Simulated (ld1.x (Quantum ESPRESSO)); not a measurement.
# Pseudopotential generation for Es: ultrasoft, LDA (PZ), fully relativistic.

ld1.x (Quantum ESPRESSO) 7.5 was run on this input:

```
&input
   title='Es', zed=99., rel=2, dft='PZ', iswitch=3,
   config='[Rn] 5f10 6d1 7s0 7p0', rel_dist='average',
   nld=5, rlderiv=2.90, eminld=-8.0, emaxld=5.0, deld=0.04
 /
 &inputp
   pseudotype=3, tm=.true., lloc=-1, rcloc=1.90,
   nlcc=.true., new_core_ps=.true., rcore=2.25,
   which_augfun='PSQ', rmatch_augfun=2.20,
   file_pseudopw='Es.UPF', file_wfcaegen='ae.wfc', file_wfcncgen='nc.wfc', file_beta='beta', file_chi='chi', file_wfcusgen='us.wfc'
 /
6
6S  1  0   2.00   0.00  2.00  2.15  0.0
7S  2  0   0.00   0.00  2.00  2.15  0.0
6P  2  1   6.00   0.00  2.05  2.40  0.0
7P  3  1   0.00   0.00  2.05  2.40  0.0
6D  3  2   1.00   0.00  2.20  2.65  0.0
6D  3  2   0.00   0.05  2.20  2.65  0.0
 &test
   configts(1)='6s2 6p6 6d1 7s0 7p0'
 /
```

Command:

```bash
ld1.x < Es.in > Es.out
```

The program printed (shortened: banner, matrices, multipoles, cross overlaps and the repeated all-electron block are left out):

```
Program LD1 v.7.5
     --------------------------- All-electron run ----------------------------

     Es
     dirac relativistic calculation

     atomic number is 99.00
     dft =PZ   lsd =0 sic =0 latt =0  beta=0.20 tr2=1.0E-14
     Exchange-correlation= PZ
                           (   1   1   0   0   0   0   0)
     mesh =1297 r(mesh) =  99.97100 a.u. xmin = -7.00 dx = 0.01250
     1 Ry =  13.60569312 eV, c = 137.03599908

     n l j   nl                  e(Ry)          e(Ha)          e(eV)
     Spin orbit split results
     1 0 0.5 1S 1( 2.00)    -10208.3206     -5104.1603   -138891.2767
     2 0 0.5 2S 1( 2.00)     -1962.8105      -981.4053    -26705.3977
     2 1 0.5 2P 1( 2.00)     -1896.4746      -948.2373    -25802.8518
     2 1 1.5 2P 1( 4.00)     -1488.4208      -744.2104    -20250.9964
     3 0 0.5 3S 1( 2.00)      -507.7502      -253.8751     -6908.2933
     3 1 0.5 3P 1( 2.00)      -477.7266      -238.8633     -6499.8014
     3 1 1.5 3P 1( 4.00)      -381.8959      -190.9480     -5195.9588
     4 0 0.5 4S 1( 2.00)      -135.6663       -67.8331     -1845.8335
     4 1 0.5 4P 1( 2.00)      -121.8915       -60.9457     -1658.4180
     4 1 1.5 4P 1( 4.00)       -95.9753       -47.9876     -1305.8103
     3 2 1.5 3D 1( 4.00)      -335.9976      -167.9988     -4571.4802
     3 2 2.5 3D 1( 6.00)      -317.4630      -158.7315     -4319.3047
     5 0 0.5 5S 1( 2.00)       -32.1716       -16.0858      -437.7166
     5 1 0.5 5P 1( 2.00)       -26.5317       -13.2658      -360.9821
     5 1 1.5 5P 1( 4.00)       -19.8304        -9.9152      -269.8062
     4 2 1.5 4D 1( 4.00)       -74.5803       -37.2902     -1014.7169
     4 2 2.5 4D 1( 6.00)       -69.9618       -34.9809      -951.8784
     6 0 0.5 6S 1( 2.00)        -5.6254        -2.8127       -76.5379
     5 2 1.5 5D 1( 4.00)       -11.6689        -5.8344      -158.7631
     5 2 2.5 5D 1( 6.00)       -10.6749        -5.3375      -145.2399
     4 3 2.5 4F 1( 6.00)       -41.7426       -20.8713      -567.9375
     4 3 3.5 4F 1( 8.00)       -40.4677       -20.2339      -550.5916
     6 1 0.5 6P 1( 2.00)        -3.9358        -1.9679       -53.5498
     6 1 1.5 6P 1( 4.00)        -2.8621        -1.4311       -38.9414
     5 3 2.5 5F 1( 4.29)        -1.7983        -0.8991       -24.4670
     5 3 3.5 5F 1( 5.71)        -1.6588        -0.8294       -22.5688
     6 2 1.5 6D 1( 0.40)        -1.1346        -0.5673       -15.4368
     6 2 2.5 6D 1( 0.60)        -1.0673        -0.5337       -14.5216
     7 0 0.5 7S 1( 0.00)        -1.2391        -0.6196       -16.8593
     7 1 0.5 7P 1( 0.00)        -0.9009        -0.4505       -12.2578
     7 1 1.5 7P 1( 0.00)        -0.7630        -0.3815       -10.3816
     Averaged results
     1 0     1S 1( 2.00)    -10208.3206     -5104.1603   -138891.2767
     2 0     2S 1( 2.00)     -1962.8105      -981.4053    -26705.3977
     2 1     2P 1( 6.00)     -1624.4387      -812.2194    -22101.6149
     3 0     3S 1( 2.00)      -507.7502      -253.8751     -6908.2933
     3 1     3P 1( 6.00)      -413.8395      -206.9197     -5630.5730
     4 0     4S 1( 2.00)      -135.6663       -67.8331     -1845.8335
     4 1     4P 1( 6.00)      -104.6140       -52.3070     -1423.3462
     3 2     3D 1(10.00)      -324.8769      -162.4384     -4420.1749
     5 0     5S 1( 2.00)       -32.1716       -16.0858      -437.7166
     5 1     5P 1( 6.00)       -22.0642       -11.0321      -300.1982
     4 2     4D 1(10.00)       -71.8092       -35.9046      -977.0138
     6 0     6S 1( 2.00)        -5.6254        -2.8127       -76.5379
     5 2     5D 1(10.00)       -11.0725        -5.5363      -150.6492
     4 3     4F 1(14.00)       -41.0141       -20.5071      -558.0256
     6 1     6P 1( 6.00)        -3.2200        -1.6100       -43.8109
     5 3     5F 1(10.00)        -1.7186        -0.8593       -23.3823
     6 2     6D 1( 1.00)        -1.0942        -0.5471       -14.8877
     7 0     7S 1( 0.00)        -1.2391        -0.6196       -16.8593
     7 1     7P 1( 0.00)        -0.8090        -0.4045       -11.0070

     final scf error:  9.2E-15 reached in  34 iterations

     Etot =  -67978.895103 Ry,  -33989.447551 Ha, -924899.985608 eV

     Ekin =   87458.152931 Ry,   43729.076465 Ha, 1189928.789877 eV
     Encl = -179315.944124 Ry,  -89657.972062 Ha,-2439717.707818 eV
     Eh   =   24945.283811 Ry,   12472.641906 Ha,  339397.876399 eV
     Exc  =   -1066.387720 Ry,    -533.193860 Ha,  -14508.944067 eV

     normalization and overlap integrals

     s(1S/1S) =  1.000000  <r> =   0.0122  <r2> =    0.0002  r(max) =   0.0070
     s(2S/2S) =  1.000000  <r> =   0.0502  <r2> =    0.0031  r(max) =   0.0431
     s(2P/2P) =  1.000000  <r> =   0.0402  <r2> =    0.0021  r(max) =   0.0307
     s(2P/2P) =  1.000000  <r> =   0.0515  <r2> =    0.0032  r(max) =   0.0400
     s(3S/3S) =  1.000000  <r> =   0.1314  <r2> =    0.0199  r(max) =   0.1231
     s(3P/3P) =  1.000000  <r> =   0.1229  <r2> =    0.0178  r(max) =   0.1127
     s(3P/3P) =  1.000000  <r> =   0.1430  <r2> =    0.0238  r(max) =   0.1326
     s(4S/4S) =  1.000000  <r> =   0.2837  <r2> =    0.0911  r(max) =   0.2705
     s(4P/4P) =  1.000000  <r> =   0.2809  <r2> =    0.0900  r(max) =   0.2671
     s(4P/4P) =  1.000000  <r> =   0.3196  <r2> =    0.1160  r(max) =   0.3027
     s(3D/3D) =  1.000000  <r> =   0.1228  <r2> =    0.0177  r(max) =   0.1020
     s(3D/3D) =  1.000000  <r> =   0.1285  <r2> =    0.0193  r(max) =   0.1059
     s(5S/5S) =  1.000000  <r> =   0.5774  <r2> =    0.3730  r(max) =   0.5515
     s(5P/5P) =  1.000000  <r> =   0.5955  <r2> =    0.3986  r(max) =   0.5655
     s(5P/5P) =  1.000000  <r> =   0.6769  <r2> =    0.5146  r(max) =   0.6407
     s(4D/4D) =  1.000000  <r> =   0.3134  <r2> =    0.1132  r(max) =   0.2915
     s(4D/4D) =  1.000000  <r> =   0.3245  <r2> =    0.1211  r(max) =   0.3027
     s(6S/6S) =  1.000000  <r> =   1.2660  <r2> =    1.7917  r(max) =   1.1530
     s(5D/5D) =  1.000000  <r> =   0.7411  <r2> =    0.6240  r(max) =   0.6821
     s(5D/5D) =  1.000000  <r> =   0.7690  <r2> =    0.6718  r(max) =   0.6993
     s(4F/4F) =  1.000000  <r> =   0.3077  <r2> =    0.1101  r(max) =   0.2509
     s(4F/4F) =  1.000000  <r> =   0.3130  <r2> =    0.1138  r(max) =   0.2573
     s(6P/6P) =  1.000000  <r> =   1.4062  <r2> =    2.2246  r(max) =   1.2584
     s(6P/6P) =  1.000000  <r> =   1.6670  <r2> =    3.1298  r(max) =   1.4621
     s(5F/5F) =  1.000000  <r> =   1.0888  <r2> =    1.4436  r(max) =   0.8331
     s(5F/5F) =  1.000000  <r> =   1.1240  <r2> =    1.5460  r(max) =   0.8542
     s(6D/6D) =  1.000000  <r> =   2.4525  <r2> =    6.9349  r(max) =   1.9985
     s(6D/6D) =  1.000000  <r> =   2.5794  <r2> =    7.6618  r(max) =   2.1009
     s(7S/7S) =  1.000000  <r> =   3.1519  <r2> =   11.0649  r(max) =   2.8360
     s(7P/7P) =  1.000000  <r> =   3.7301  <r2> =   15.5355  r(max) =   3.3364
     s(7P/7P) =  1.000000  <r> =   4.2738  <r2> =   20.3692  r(max) =   3.8763

     ------------------------ End of All-electron run ------------------------

     --------------------- Generating US pseudopotential ---------------------

      Generating local potential from pseudized AE potential:
      Matching radius rcloc =   1.9000

      Local pseudo, rcloc= 1.877 Estimated cut-off energy=     6.80 Ry

      Computing core charge for nlcc:

       r > 2.26 : true rho core
      Core charge pseudized with two Bessel functions
      Integrated core pseudo-charge :   4.76

     Fully relativistic calculation: |psi|^2

     Wfc 6S LC norm =  0.99959961 SC norm =  0.00040037 missing  0.00000002

     Wfc 7S LC norm =  0.99993574 SC norm =  0.00006137 missing  0.00000289

     Wfc 6P LC norm =  0.99967818 SC norm =  0.00032177 missing  0.00000004

     Wfc 6P LC norm =  0.99977307 SC norm =  0.00022646 missing  0.00000046

     Wfc 7P LC norm =  0.99995350 SC norm =  0.00004611 missing  0.00000040

     Wfc 7P LC norm =  0.99996238 SC norm =  0.00003350 missing  0.00000412

     Wfc 6D LC norm =  0.99990255 SC norm =  0.00009738 missing  0.00000007

     Wfc 6D LC norm =  0.99991302 SC norm =  0.00008235 missing  0.00000463
      Wfc-us  6S rcutus= 2.127  Estimated cut-off energy=    12.50 Ry
      Wfc-us  7S rcutus= 2.127  Estimated cut-off energy=    25.30 Ry
      Wfc-us  6P rcutus= 2.411  Estimated cut-off energy=    15.09 Ry
      Wfc-us  6P rcutus= 2.411  Estimated cut-off energy=    14.55 Ry
      Wfc-us  7P rcutus= 2.411  Estimated cut-off energy=    28.26 Ry
      Wfc-us  7P rcutus= 2.411  Estimated cut-off energy=    26.45 Ry
      Wfc-us  6D rcutus= 2.664  Estimated cut-off energy=    16.21 Ry
      Wfc-us  6D rcutus= 2.664  Estimated cut-off energy=    16.11 Ry
      Wfc-us  6D rcutus= 2.664  Estimated cut-off energy=    23.52 Ry
      Wfc-us  6D rcutus= 2.664  Estimated cut-off energy=    21.71 Ry

      Problem with multipole  4  1:  5  1 l3=  2      0.0000181

     Q pseudized with Bessel functions
     Expected ecutrho=      90.7330 due to l1=  1   l2=  2

     ------------------- End of pseudopotential generation -------------------

     Computing logarithmic derivative in   2.88969
     Computing logarithmic derivative in   2.88969
     Computing the partial wave expansion
     R is outside the sphere for l=    0 j= 0.50
     R is outside the sphere for l=    0 j= 0.50
     R is outside the sphere for l=    1 j= 0.50
     R is outside the sphere for l=    1 j= 0.50
     R is outside the sphere for l=    1 j= 1.50
     R is outside the sphere for l=    1 j= 1.50
     R is outside the sphere for l=    2 j= 1.50
     R is outside the sphere for l=    2 j= 1.50
     R is outside the sphere for l=    2 j= 2.50
     R is outside the sphere for l=    2 j= 2.50

     ---------------------- Testing the pseudopotential ----------------------

     Es
     dirac relativistic calculation

     atomic number is 99.00   valence charge is 11.00
     dft =PZ   lsd =0 sic =0 latt =0  beta=0.20 tr2=1.0E-14
     mesh =1297 r(mesh) =  99.97100 xmin = -7.00 dx = 0.01250

     n l  j  nl             e AE (Ry)       e PS (Ry)    De AE-PS (Ry)
     1 0 0.5 6S   1( 2.00)       -5.62543       -5.62543       -0.00000
     2 1 0.5 6P   1( 2.00)       -3.93584       -3.93584       -0.00000
     2 1 1.5 6P   1( 4.00)       -2.86214       -2.86214        0.00000
     3 2 1.5 6D   1( 0.40)       -1.13459       -1.13458       -0.00000
     3 2 2.5 6D   1( 0.60)       -1.06732       -1.06732        0.00000
     2 0 0.5 7S   1( 0.00)       -1.23913       -1.23913       -0.00000
     3 1 0.5 7P   1( 0.00)       -0.90093       -0.90093       -0.00000
     3 1 1.5 7P   1( 0.00)       -0.76304       -0.76303       -0.00000

     eps = 3.7E-15  iter =  3

     Etot =  -67978.895103 Ry,  -33989.447551 Ha, -924899.985608 eV
     Etotps =   -80.850121 Ry,     -40.425060 Ha,   -1100.021932 eV

     Ekin =      21.490466 Ry,      10.745233 Ha,     292.392685 eV
     Encl =    -144.031377 Ry,     -72.015689 Ha,   -1959.646720 eV
     Ehrt =      46.546576 Ry,      23.273288 Ha,     633.298426 eV
     Ecxc =     -15.212766 Ry,      -7.606383 Ha,    -206.980225 eV
     (Ecc =      -4.159670 Ry,      -2.079835 Ha,     -56.595197 eV)
     Epseu=      10.356981 Ry,       5.178490 Ha,     140.913902 eV

     ---------------------- End of pseudopotential test ----------------------
```

The ghost test of this file was not conclusive. Its overlap operator is not positive definite in a basis up to 400 Ry (lowest eigenvalue p1/2 -0.13), so the file is unfit for use: the generalised eigenproblem breaks down once the basis is large enough, and its test numbers describe a broken file.

Generation and configuration tests took about 3.8 s on one core of a shared server CPU.
